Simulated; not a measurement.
Input:

Input:
```yaml
crystal:
  periodic: [false, false, false]
  atoms:
    - {symbol: V, position_ang: [0.02640047, -0.05177735, -0.15770495]}
    - {symbol: O, position_ang: [-1.26537268, -0.95426977, -0.00144501]}
    - {symbol: O, position_ang: [-0.35790681, 1.41124491, -0.62617204]}
    - {symbol: F, position_ang: [1.37544724, -0.27388024, 0.96090559]}
basis:
  gaussian:
    orbitals: def2-TZVPD
hamiltonian:
  xc: {name: revPBE}
output: {forces: true}
```

Problem. Predict the final energy.

Solution. -1194.37577 Eh (revPBE/def2-TZVPD). The basis has 168 functions.
